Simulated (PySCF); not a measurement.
Input of a run (PBE0-D3(BJ)/def2-SVP geometry optimisation, gas phase (PySCF 2.14.0)), started from GFN2-xTB:
```
{"job": {"xc": "PBE0", "basis": "def2-SVP", "d3": "d3bj", "grid": 1, "shake": 0.01, "kind": "geom"}, "charge": 0, "multiplicity": 1}
C      3.213900    -0.917060     0.523030
C      1.871400    -0.898280     0.691770
C      0.935140     0.058440     0.092540
C      1.335150     1.291960    -0.362530
P     -0.085620     2.125980    -1.136380
C     -1.185360     0.811160    -0.552610
C     -2.648440     0.842940    -0.786280
C     -0.459240    -0.203960    -0.009500
C     -1.069910    -1.487690     0.498880
H      3.683400    -0.173030    -0.101270
H      3.818270    -1.623740     1.002720
H      1.433940    -1.655980     1.322340
H      2.272570     1.700060    -0.372860
H     -0.366250     3.025090    -0.073910
H     -3.204520     0.705970     0.150530
H     -2.966190     0.064080    -1.459230
H     -2.944160     1.809740    -1.225720
H     -0.988490    -1.563540     1.569640
H     -0.551180    -2.349180     0.036690
H     -2.145400    -1.547570     0.222250
```

Output (energies in Eh, forces in Eh/bohr):
```
step   0  E = -651.95155474  max force = 0.069645
step   1  E = -651.96148700  max force = 0.019353
step   2  E = -651.96211442  max force = 0.005525
step   3  E = -651.96222600  max force = 0.004444
step   4  E = -651.96233797  max force = 0.000563
step   5  E = -651.96234640  max force = 0.000710
step   6  E = -651.96235906  max force = 0.000279
optimisation converged
```

Question: Summarise the run.

Answer: The energy falls by 28.4 kJ/mol over 7 energy and gradient evaluations, the largest force component goes from 0.0696 to 2.8e-04 Eh/bohr, and the atoms move by 0.104 Å rms after alignment. The bond that changes most is C4–H13 (unsaturated ring CH carbon to hydrogen on carbon), which lengthens by 0.069 Å. Bonds longer at the end by more than 0.005 Å: 9 of 20; shorter: 5. Among the angles that change most is C6–P5–H14, from 95.7° to 100.9°. The energy never rose by more than 1e-6 Eh on the way. The first step brought 92 % of the lowering.

Question: What are the final bond lengths?

Answer: C1=C2 1.339 Å, C2–C3 1.467 Å, C3–C4 1.365 Å, C4–P5 1.792 Å, P5–C6 1.812 Å, C6–C7 1.497 Å, C6–C8 1.364 Å, C8–C9 1.497 Å, C3–C8 1.472 Å, C1–H10 1.094 Å, C1–H11 1.093 Å, C2–H12 1.096 Å, C4–H13 1.091 Å, P5–H14 1.430 Å, C7–H15 1.102 Å, C7–H16 1.103 Å, C7–H17 1.100 Å, C9–H18 1.103 Å, C9–H19 1.102 Å, C9–H20 1.098 Å. Numbering counts from 1 in the input's order; the species is `C=Cc1c[pH]c(C)c1C`.

The run used 185 basis functions and 50 SCF cycles in all. Hardware: Arm Neoverse V1, one thread, shared host with 32 logical CPUs at a one-minute load of 21. Cost: 2.9 min wall, 0.82 GiB resident at most.

Stationary, but not proved a minimum. One conformer, not necessarily the lowest.

The values belong to the conformer `[CH2:1]=[CH:2][c:3]1[cH:4][pH:5][c:6]([CH3:7])[c:8]1[CH3:9]`: C1–C2–C3–C4 -28°.
